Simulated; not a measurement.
Results of a calculation; reference values are marked as such.
The oganesson ion Og10+, 108 electrons, occupied as [Rn] 5f14 6d(3/2: 3, 5/2: 5) (not the ground configuration).

Code: a radial shooting solver on a logarithmic mesh with Libxc functionals. Model: Dirac Kohn-Sham, BLYP, spin-unpolarised, spherical densities, finite nucleus; Fermi nuclear charge, rms radius 6.14 fm (estimated from 0.836 A^(1/3) + 0.57 fm).

Energy parts (eV):
| part | energy |
|---|---|
| total | -1491693.06 |
| kinetic | 2280070.99 |
| electron-nucleus | -4254584.61 |
| Hartree | 504113.72 |
| exchange-correlation | -21293.17 |

Orbitals (lengths in bohr, moments of r in powers of bohr; <r^-3> diverges for s and p1/2; r(90%) holds 90 % of the orbital's charge):
orbital  occ.  eigenvalue (eV)  <r^-3>  r(90%)       <r>      <r^2>
1s1/2       2        -221710.1       -  0.0171  0.008826  0.0001158
2s1/2       2        -46417.00       -  0.0590   0.03612   0.001625
2p1/2       2        -45536.52       -  0.0489   0.02737   0.001007
2p3/2       4        -30758.52   91160  0.0685   0.04195   0.002154
3s1/2       2        -12706.53       -   0.145   0.09677    0.01091
3p1/2       2        -12214.17       -   0.137   0.08866   0.009368
3p3/2       4        -8607.126   25460   0.172    0.1146    0.01536
3d3/2       4        -7774.590    4630   0.152   0.09739    0.01116
3d5/2       6        -7204.737    2924   0.161    0.1042    0.01265
4s1/2       2        -3837.945       -   0.299    0.2079    0.04907
4p1/2       2        -3582.360       -   0.295    0.2024    0.04699
4p3/2       4        -2536.065    7659   0.359    0.2492    0.07064
4d3/2       4        -2125.881    1377   0.354    0.2399    0.06638
4d5/2       6        -1967.991   834.7   0.370    0.2518    0.07286
4f5/2       6        -1432.170   231.0   0.350    0.2306    0.06121
4f7/2       8        -1384.912   206.7   0.357    0.2361    0.06400
5s1/2       2        -1160.172       -   0.573    0.4075     0.1861
5p1/2       2        -1040.341       -   0.583    0.4109     0.1901
5p3/2       4        -728.3292    2283   0.706    0.4994     0.2799
5d3/2       4        -550.4732   378.6   0.749    0.5213     0.3077
5d5/2       6        -508.1864   224.7   0.783    0.5458     0.3370
6s1/2       2        -354.0921       -    1.12    0.8009     0.7130
6p1/2       2        -306.5008       -    1.18    0.8372     0.7812
5f5/2       6        -294.4222   49.83   0.895    0.6030     0.4186
5f7/2       8        -284.5263   43.94   0.915    0.6166     0.4375
6p3/2       4        -229.2622   548.7    1.44     1.028      1.174
6d3/2       3        -168.4485   75.69    1.67     1.175      1.541
6d5/2       5        -160.0814   44.55    1.74     1.229      1.685

The highest occupied level is 6d5/2 at -160.08 eV. The density falls to 0.001 e/bohr^3 at r = 2.61 bohr.

Timing: the calculation behind this needed 0.15 s of wall time on one thread (processor not recorded).
